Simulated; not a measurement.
`[CH3][GeH2][C]#N` + `[NH2][In]([OH])[SH]` → `N#[C][GeH2][SH]` + `[CH3][In]([NH2])[OH]`  (redistribution)

Program: an electronic-structure code. Geometries: PBE0-D4/def2-TZVP. ΔE: electronic, gas phase. CCSD(T)/CBS is the MP2 limit (def2-TZVPP, def2-QZVPP) plus CCSD(T) − MP2 in def2-TZVPP, frozen cores. Functionals use def2-TZVPP. Elements past krypton have def2 core potentials. For Ge, In outer-core shells are correlated without core-valence functions, which leaves a few kJ/mol of doubt a bond. Scalar relativity is left out up to krypton. Each species was taken in one conformer, which may not be the lowest.

`[CH3][GeH2][C]#N`:

Cartesian coordinates in Å:
```
C -0.516 0.581 -1.059
Ge 0.018 0.195 0.767
C 0.982 -1.480 0.751
N 1.553 -2.479 0.713
H 0.365 0.659 -1.696
H -1.063 1.524 -1.091
H -1.157 -0.216 -1.435
H -1.172 -0.016 1.709
H 0.990 1.232 1.341
```

`[NH2][In]([OH])[SH]`:

Z-matrix (Å, degrees):
```
N
In 1 2.011
H 1 1.010 2 116.5
H 1 1.011 2 114.7 3 -129.0
O 2 1.981 1 115.3 3 153.0
S 2 2.379 1 125.8 3 -33.0
H 5 0.960 2 113.4 1 173.8
H 6 1.344 2 93.3 1 2.1
```

`N#[C][GeH2][SH]`:

Cartesian coordinates in Å:
```
N 1.715 0.271 2.032
C 0.829 0.197 1.300
Ge -0.635 0.089 0.049
S -0.042 -1.171 -1.660
H -0.950 1.528 -0.364
H -1.794 -0.614 0.752
H 0.877 -0.300 -2.109
```

`[CH3][In]([NH2])[OH]`:

Cartesian coordinates in Å:
```
C 0.127 1.458 1.236
In -0.154 -0.246 -0.008
N 0.828 -0.829 -1.676
O -1.481 -1.612 0.593
H -0.342 1.275 2.202
H 1.190 1.654 1.376
H -0.333 2.333 0.776
H 0.395 -1.515 -2.277
H 1.298 -0.139 -2.242
H -1.527 -2.380 0.020
```

```json
{"level": "PBE-QIDH", "ΔE (kcal/mol)": "13.3"}
{"level": "PBE", "ΔE (kcal/mol)": "12.3"}
{"level": "BLYP", "ΔE (kcal/mol)": "12.2"}
{"level": "r2SCAN0", "ΔE (kcal/mol)": "13.5"}
{"level": "RPA@PBE/def2-TZVPP", "ΔE (kcal/mol)": "12.5"}
{"level": "CCSD/def2-TZVPP", "ΔE (kcal/mol)": "13.1"}
{"level": "MP2/def2-QZVPP", "ΔE (kcal/mol)": "12.7"}
{"level": "HF/CBS(def2)", "ΔE (kcal/mol)": "14.9"}
```

**Question.** What does CCSD(T)/CBS give? (Estimate.)

**Answer.** The program gave: +13.1 kcal/mol. The listed levels differ from it by 0.2, -0.8, -0.9, 0.4, -0.6, 0.0, -0.4, 1.8 kcal/mol.

Largest T1 diagnostic among the species: 0.015.

At CCSD(T), def2-SVP lies +0.8 kcal/mol from the extrapolated value and def2-TZVPP −0.2 kcal/mol. Leaving LDA and LC-ωPBE aside and taking each functional with its dispersion term where it has one, the values, not all of them listed here, spread over 1.8 kcal/mol, from BLYP-D4 to B97M-V.

CCSD(T)/CBS has its own doubt, a few kJ/mol and more with outer-core shells, so smaller differences from it don't rank the levels.

Wall-clock times of runs on species here (7 to 10 atoms): BLYP-D4/def2-TZVPP single point (4 runs), 1.2 to 2.6 s each; PBE0-D4/def2-TZVPP single point (4 runs), 1.8 to 4.7 s each; CCSD(T)/def2-SVP single point (4 runs), 2.6 to 12 s each; MP2/def2-QZVPP single point (4 runs), 11 to 48 s each; PBE0-D4/def2-TZVP relaxation (4 runs), 15 to 25 s each; PBE0-D4/def2-TZVP vibrational analysis (4 runs), 61 s to 4.5 min each. They ran on 2 to 4 threads of various AMD EPYC, Arm Neoverse and Intel Xeon processors (where recorded). Some hosts were shared with other jobs. The program was a development build.
